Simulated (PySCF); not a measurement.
**Bond curve of CsAt**

Set-up: Cs def2-SVP with ECP46, At def2-SVP with ECP60; scalar-relativistic core potentials (PySCF 2.14). Energies in eV from Cs + At in their ground configurations at the same level. State: ¹Σ⁺ (singlet), closed shell.

Curves on a restricted Hartree–Fock reference rise too fast on stretching and do not dissociate correctly.

```
R (Å)  RHF-SCS-MP2
2.989       -2.262
3.128       -2.671
3.267       -2.904
3.372       -2.996
3.476       -3.037
3.580       -3.040
3.719       -3.001
3.893       -2.907
4.102       -2.757
4.380       -2.532
```

Question: Put a parabola through the three lowest points of the RHF-SCS-MP2 curve and estimate Re, k and ωe (reduced mass 81.39 u; 1 eV/Å² = 0.16022 mdyn/Å; ωe = 1302.8·√(k/μ) cm⁻¹).

Answer: Through R = 3.476, 3.58, 3.719 Å the second-order coefficient is 1.27 eV/Å², so Re ≈ 3.539 Å, k ≈ 0.408 mdyn/Å and ωe ≈ 92 cm⁻¹. A polynomial fit of higher order to the unrounded RHF-SCS-MP2 energies gives Re = 3.535 Å, k = 0.473 mdyn/Å, ωe = 99.3 cm⁻¹; anharmonicity and rounding make the difference.

The higher-order fit for each curve: RHF-SCS-MP2: Re = 3.535 Å, ωe = 99.3 cm⁻¹, De = 3.04 eV.

Correlated steps freeze 4 core orbitals. Correlated levels converge slowly with the basis: in double zeta they bind strong bonds too weakly, by up to about 1 eV, and carry superposition errors of some tenths. These are scalar-relativistic numbers at best; spin–orbit coupling would shift them, the dissociation energy most. Where the molecule has an RHF reference, its open-shell atoms are computed with UHF.
